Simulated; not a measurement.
Np X, 84 electrons, occupied as [Hg] 5f1 6p3. All-electron calculation, scalar-relativistic Kohn-Sham, r2SCAN, spin-polarised, spherical densities, finite nucleus; open shells are filled with parallel spins first (spin-orbit coupling, left out, can overturn this in heavy ions); meta-GGA in the generalised Kohn-Sham scheme; Fermi nuclear charge, rms radius 5.7436 fm. Program: a radial shooting solver on a logarithmic mesh with Libxc functionals.

Radial electron density D(r) = 4 pi r^2 rho(r):

r (bohr)  D(r) (e/bohr)  spin D(r)
0.001277          31.78  -0.000338
0.001703          44.80  -0.000410
0.002272          61.45  -0.000398
0.00303           81.26  -0.000125
0.004042          102.4   0.000822
0.00539           121.4    0.00332
0.00719           133.1    0.00909
0.009589          133.6     0.0210
0.01279           124.8     0.0428
0.01706           118.2     0.0758
0.02275           130.0      0.111
0.03035           161.3      0.121
0.04047           183.3     0.0724
0.05355           168.6   0.000587
0.07142           145.3     0.0384
0.09526           163.0      0.225
0.1271            173.4      0.260
0.1695            125.7      0.207
0.226             111.8      0.599
0.3015            127.0      0.495
0.4021            81.81     0.0126
0.5363            44.68       1.02
0.7153            37.21       1.18
0.954             21.96       1.32
1.272             10.52       3.45
1.697             4.426       2.83
2.263            0.8450      0.677
3.019           0.04532     0.0404
4.026         0.0004743   0.000449

D(r) has 4 maxima, at r = 0.00837, 0.0418, 0.116, 0.287 bohr, and minima at 0.0169, 0.0737, 0.205 bohr, inside which lie 1.83, 10.85, 30.10 electrons.

Time and hardware: the run behind this took 0.32 s of wall time on one thread (processor not recorded).
